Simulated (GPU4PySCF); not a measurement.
C₄H₁₆Al₂N₂O₄, neutral, multiplicity 1. Atoms are numbered in the order given.

```xyz
28

Al     1.3080     0.0804    -0.4701
Al    -1.3102    -0.0746     0.4711
N      0.0289     1.3185     0.3013
H     -0.2408     2.0680    -0.3281
H      0.3176     1.7444     1.1748
O      2.5757    -0.3393     0.5874
C      3.8551     0.1666     0.8507
H      4.3107     0.6327    -0.0317
H      3.8288     0.9183     1.6490
H      4.5153    -0.6421     1.1791
O      1.5710     0.5908    -2.0739
C      2.4257     0.1960    -3.1111
H      2.6284     1.0457    -3.7702
H      3.3886    -0.1769    -2.7406
H      1.9735    -0.5961    -3.7205
N     -0.0328    -1.3121    -0.3046
H     -0.3224    -1.7345    -1.1795
H      0.2374    -2.0639     0.3218
O     -1.5647    -0.5847     2.0763
C     -2.4223    -0.1979     3.1140
H     -1.9793     0.6017     3.7202
H     -3.3907     0.1613     2.7441
H     -2.6128    -1.0483     3.7760
O     -2.5835     0.3431    -0.5808
C     -3.8509    -0.1855    -0.8579
H     -4.5193     0.6105    -1.2004
H     -3.8023    -0.9417    -1.6510
H     -4.3107    -0.6531     0.0216
```

Geometry optimised at B3LYP-D3(BJ)/def2-TZVP. The isomer is the one that the SMILES or the coordinates give; other isomers of the formula were not compared. The values are those of a single conformer.

The numbers are results of PBE/def2-TZVPD (GPU4PySCF), not measurements.

Mulliken values depend strongly on the basis, most of all with diffuse functions as here. ESP charges are fitted to the potential on shells at 1.4 to 2.0 van der Waals radii. Atomic charges (e):

| atom | Mulliken | IAO | RESP (one stage) | MBIS | ESP fit |
|---|---|---|---|---|---|
| Al1 | 0.27 | 1.21 | 0.98 | 1.87 | 1.21 |
| Al2 | 0.27 | 1.21 | 1.05 | 1.87 | 1.26 |
| N3 | -0.32 | -0.84 | -0.80 | -1.54 | -1.06 |
| H4 | 0.26 | 0.29 | 0.25 | 0.47 | 0.32 |
| H5 | 0.27 | 0.29 | 0.33 | 0.46 | 0.39 |
| O6 | -0.31 | -0.66 | -0.49 | -0.83 | -0.53 |
| C7 | -0.57 | -0.20 | -0.01 | 0.01 | -0.03 |
| H8 | 0.23 | 0.12 | 0.03 | 0.05 | 0.03 |
| H9 | 0.20 | 0.13 | 0.03 | 0.06 | 0.04 |
| H10 | 0.21 | 0.14 | 0.05 | 0.07 | 0.07 |
| O11 | -0.30 | -0.66 | -0.50 | -0.83 | -0.53 |
| C12 | -0.57 | -0.20 | -0.03 | 0.01 | -0.07 |
| H13 | 0.21 | 0.14 | 0.06 | 0.07 | 0.08 |
| H14 | 0.23 | 0.12 | 0.04 | 0.05 | 0.04 |
| H15 | 0.20 | 0.13 | 0.04 | 0.06 | 0.05 |
| N16 | -0.32 | -0.84 | -0.75 | -1.54 | -1.02 |
| H17 | 0.27 | 0.29 | 0.31 | 0.46 | 0.37 |
| H18 | 0.26 | 0.29 | 0.24 | 0.47 | 0.31 |
| O19 | -0.30 | -0.66 | -0.52 | -0.83 | -0.55 |
| C20 | -0.57 | -0.20 | -0.03 | 0.01 | -0.08 |
| H21 | 0.20 | 0.13 | 0.03 | 0.06 | 0.05 |
| H22 | 0.23 | 0.12 | 0.04 | 0.05 | 0.04 |
| H23 | 0.21 | 0.14 | 0.06 | 0.07 | 0.08 |
| O24 | -0.31 | -0.66 | -0.52 | -0.83 | -0.55 |
| C25 | -0.57 | -0.20 | 0.00 | 0.01 | -0.02 |
| H26 | 0.21 | 0.14 | 0.05 | 0.07 | 0.07 |
| H27 | 0.20 | 0.13 | 0.03 | 0.06 | 0.03 |
| H28 | 0.23 | 0.12 | 0.03 | 0.05 | 0.03 |
